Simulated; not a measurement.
Q: All-electron atom: the berkelium ion Bk3+ in [Rn] 5f8. All-electron calculation, scalar-relativistic Kohn-Sham, SOGGA, spin-polarised, spherical densities, finite nucleus; open shells are filled with parallel spins first (spin-orbit coupling, left out, can overturn this in heavy ions); Fermi nuclear charge, rms radius 5.82 fm (estimated from 0.836 A^(1/3) + 0.57 fm). Program: a radial shooting solver on a logarithmic mesh with Libxc functionals. Some entries of the table are withheld. Estimate them.

| orbital | occ. | eigenvalue (eV) | <r> (bohr) | <1/r> (bohr^-1) |
|---|---|---|---|---|
| 1s down | 1 | -132045.2 | 0.01260 | 135.2 |
| 1s up | 1 | -132045.2 | 0.01260 | 135.2 |
| 2s up | 1 | -25228.29 | 0.05286 | 31.92 |
| 2s down | 1 | -25228.26 | 0.05286 | 31.92 |
| 2p up | 3 | -20566.64 | 0.05000 | 25.86 |
| 2p down | 3 | -20566.61 | 0.05000 | 25.86 |
| 3s up | 1 | -6498.763 | 0.1365 | 11.71 |
| 3s down | 1 | -6498.005 | 0.1365 | 11.71 |
| 3p up | 3 | -5220.386 | 0.1420 | 10.02 |
| 3p down | 3 | -5219.589 | 0.1420 | 10.02 |
| 3d up | 5 | -4197.144 | 0.1295 | 9.235 |
| 3d down | 5 | -4196.510 | 0.1295 | 9.236 |
| 4s up | 1 | -1726.828 | 0.2939 | 5.128 |
| 4s down | 1 | -1726.318 | 0.2940 | 5.127 |
| 4p up | 3 | -1309.918 | 0.3189 | 4.447 |
| 4p down | 3 | -1309.474 | 0.3189 | 4.447 |
| 4d up | 5 | -920.6929 | 0.3299 | 4.015 |
| 4d down | 5 | -920.1999 | 0.3298 | 4.015 |
| 4f up | 7 | -519.6266 | 0.3215 | 3.677 |
| 4f down | 7 | -518.8764 | 0.3214 | 3.677 |
| 5s up | 1 | -414.9327 | 0.6017 | 2.353 |
| 5s down | 1 | -412.5398 | 0.6004 | 2.360 |
| 5p up | 3 | -282.7982 | 0.6801 | 2.012 |
| 5p down | 3 | -279.7467 | 0.6783 | 2.019 |
| 5d up | 5 | -151.9516 | 0.7887 | 1.685 |
| 5d down | 5 | -148.3538 | 0.7868 | 1.691 |
| 6s up | 1 | -83.5639 | 1.309 | 1.012 |
| 6s down | 1 | -80.2648 | 1.321 | 1.001 |
| 6p up | 3 | (1) | 1.612 | 0.8017 |
| 6p down | 3 | (2) | 1.638 | 0.7862 |
| 5f up | 7 | -33.1661 | 1.150 | 1.148 |
| 5f down | 1 | -29.6282 | 1.178 | 1.131 |
| 7s up | 0 | -23.6254 | 3.020 | (3) |
| 6d up | 0 | (4) | 2.338 | 0.5391 |
| 7s down | 0 | -22.9364 | 3.071 | (5) |
| 6d down | 0 | (6) | 2.410 | 0.5203 |

A: 
(1) 6p up eigenvalue (eV): -51.5215
(2) 6p down eigenvalue (eV): -49.1034
(3) 7s up <1/r> (bohr^-1): 0.4192
(4) 6d up eigenvalue (eV): -23.6119
(5) 7s down <1/r> (bohr^-1): 0.4117
(6) 6d down eigenvalue (eV): -22.4362

Timing: the run behind this needed 0.36 s (wall time) on one thread (processor not recorded).
